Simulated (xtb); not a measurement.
xtb input (GFN2-xTB):

```bash
xtb mol.xyz --gfn 2 --ohess tight --chrg 1 --uhf 1
```
mol.xyz:
```
4

Ta     0.08090590    -0.17511343    -0.33575083
O     -1.29435982    -1.08857241     0.08136741
O     -0.31991630     1.51861734    -0.64827481
F      1.44927306    -0.30517605     0.96589491
```

Output:

```
           -------------------------------------------------
          |                Calculation Setup                |
           -------------------------------------------------

           -------------------------------------------------
          |                 G F N 2 - x T B                 |
           -------------------------------------------------

        Reference                      10.1021/acs.jctc.8b01176
      * Hamiltonian:
        H0-scaling (s, p, d)           1.850000    2.230000    2.230000
        zeta-weighting                 0.500000
      * Dispersion:
        s8                             2.700000
        a1                             0.520000
        a2                             5.000000
        s9                             5.000000
      * Repulsion:
        kExp                           1.500000    1.000000
        rExp                           1.000000
      * Coulomb:
        alpha                          2.000000
        third order                    shell-resolved
        anisotropic                    true
        a3                             3.000000
        a5                             4.000000
        cn-shift                       1.200000
        cn-exp                         4.000000
        max-rad                        5.000000

          ...................................................
          :                      SETUP                      :
          :.................................................:
          :  # basis functions                  22          :
          :  # atomic orbitals                  21          :
          :  # shells                            9          :
          :  # electrons                        23          :
          :  max. iterations                   250          :
          :  Hamiltonian                  GFN2-xTB          :
          :  restarted?                      false          :
          :  GBSA solvation                  false          :
          :  PC potential                    false          :
          :  electronic temp.          300.0000000     K    :
          :  accuracy                    1.0000000          :
          :  -> integral cutoff          0.2500000E+02      :
          :  -> integral neglect         0.1000000E-07      :
          :  -> SCF convergence          0.1000000E-05 Eh   :
          :  -> wf. convergence          0.1000000E-03 e    :
          :  Broyden damping             0.4000000          :
          :  net charge                          1          :
          :  unpaired electrons                  1          :
          ...................................................

 iter      E             dE          RMSdq      gap      omega  full diag
   1    -13.8395587 -0.138396E+02  0.176E+01    0.56       0.0  T
   2    -13.5947763  0.244782E+00  0.164E+01    3.03       1.0  T
   3    -14.1866876 -0.591911E+00  0.122E+01    1.59       1.0  T
   4    -14.1599152  0.267724E-01  0.643E+00    1.13       1.0  T
   5    -14.1537827  0.613249E-02  0.531E+00    1.76       1.0  T
   6    -14.2256823 -0.718996E-01  0.374E+00    1.96       1.0  T
[...]
     3   8 O    2.385 --     1 Ta   1.833     2 O    0.423     4 F    0.129
     4   9 F    1.428 --     1 Ta   1.170     2 O    0.129     3 O    0.129
 ---------------------------------------------------------------------------

Topologies differ in total number of bonds
Writing topology from bond orders to xtbtopo.mol

molecular dipole:
                 x           y           z       tot (Debye)
 q only:        0.485      -0.668      -1.545
   full:        1.399      -1.265      -2.430       7.819
molecular quadrupole (traceless):
                xx          xy          yy          xz          yz          zz
 q only:       -1.356      -0.801      -1.130      -1.764       2.064       2.487
  q+dip:       -1.607      -1.913      -2.034      -3.391       3.578       3.641
   full:       -1.501      -2.588      -2.986      -3.719       4.343       4.488

           -------------------------------------------------
          |                Geometry Summary                 |
           -------------------------------------------------

      molecular mass/u    :      231.9450886
   center of mass at/Å    :        0.1122058      -0.1577976      -0.3196857
  moments of inertia/u·Å² :        0.8762511E+02   0.9727333E+02   0.1429851E+03
rotational constants/cm⁻¹ :        0.1923836E+00   0.1733017E+00   0.1178978E+00

           -------------------------------------------------
          |               Frequency Printout                |
           -------------------------------------------------
 projected vibrational frequencies (cm⁻¹)
eigval :       -0.00    -0.00    -0.00     0.00     0.00     0.00
eigval :      146.12   172.27   180.77   358.05   541.37   592.73
 reduced masses (amu)
   1: 30.74   2:122.45   3: 88.22   4:140.23   5: 79.88   6: 41.86   7: 48.64   8: 28.63
   9: 29.06  10: 30.16  11: 32.08  12: 23.89
 IR intensities (km·mol⁻¹)
   1:  1.32   2: 12.92   3:  8.55   4:  5.89   5: 10.15   6:  7.61   7: 46.63   8:  6.55
   9: 20.71  10:  0.76  11: 44.97  12:  5.03
 Raman intensities (Ä⁴*amu⁻¹)
   1:  0.00   2:  0.00   3:  0.00   4:  0.00   5:  0.00   6:  0.00   7:  0.00   8:  0.00
   9:  0.00  10:  0.00  11:  0.00  12:  0.00
 output can be read by thermo (or use thermo option).
 writing <g98.out> molden fake output.
 recommended (thermochemical) frequency scaling factor: 1.0
           -------------------------------------------------
          |             Thermodynamic Functions             |
           -------------------------------------------------

cs  symmetry found (for desy threshold:  0.10E+00) used in thermo

          ...................................................
          :                      SETUP                      :
          :.................................................:
          :  # frequencies                           6      :
          :  # imaginary freq.                       0      :
          :  linear?                             false      :
          :  only rotor calc.                    false      :
          :  symmetry                               cs      :
          :  rotational number                       1      :
          :  scaling factor                  1.0000000      :
          :  rotor cutoff                   50.0000000 cm⁻¹ :
          :  imag. cutoff                  -20.0000000 cm⁻¹ :
          :.................................................:

    mode    ω/cm⁻¹     T·S(HO)/kcal·mol⁻¹    T·S(FR)/kcal·mol⁻¹   T·S(vib)
Note: The following floating-point exceptions are signalling: IEEE_DENORMAL
normal termination of xtb
   ------------------------------------------------------------------------
       1    146.12    -0.81162 ( 98.65%)    -0.73855 (  1.35%)    -0.81063
       2    172.27    -0.71872 ( 99.30%)    -0.68983 (  0.70%)    -0.71852
       3    180.77    -0.69184 ( 99.42%)    -0.67557 (  0.58%)    -0.69174
   ------------------------------------------------------------------------

   temp. (K)  partition function   enthalpy   heat capacity  entropy
                                   cal/mol     cal/K/mol   cal/K/mol   J/K/mol
 298.15  VIB   8.37                 1605.729      9.390      9.605
         ROT  0.843E+05              888.752      2.981     25.521
         INT  0.706E+06             2494.481     12.371     35.126
         TR   0.342E+28             1481.254      4.968     42.207
         TOT                        3975.7352    17.3393    77.3328   323.5604

       T/K    H(0)-H(T)+PV         H(T)/Eh          T*S/Eh         G(T)/Eh
   ------------------------------------------------------------------------
    298.15    0.633574E-02    0.108723E-01    0.367433E-01   -0.258711E-01
   ------------------------------------------------------------------------

         :::::::::::::::::::::::::::::::::::::::::::::::::::::
         ::                  THERMODYNAMIC                  ::
         :::::::::::::::::::::::::::::::::::::::::::::::::::::
         :: total free energy         -14.223149083022 Eh   ::
         ::.................................................::
         :: total energy              -14.197278027621 Eh   ::
         :: zero point energy           0.004536514572 Eh   ::
         :: G(RRHO) w/o ZPVE           -0.030407569973 Eh   ::
         :: G(RRHO) contrib.           -0.025871055401 Eh   ::
         :::::::::::::::::::::::::::::::::::::::::::::::::::::

optimized geometry written to: xtbopt.xyz

           -------------------------------------------------
          | TOTAL ENERGY              -14.197278027621 Eh   |
          | TOTAL ENTHALPY            -14.186405775670 Eh   |
          | TOTAL FREE ENERGY         -14.223149083022 Eh   |
          | GRADIENT NORM               0.000229880384 Eh/α |
          | HOMO-LUMO GAP               2.198543825287 eV   |
           -------------------------------------------------

------------------------------------------------------------------------
------------------------------------------------------------------------
 total:
 SCF:
 ANC optimizer:
 analytical hessian:
```
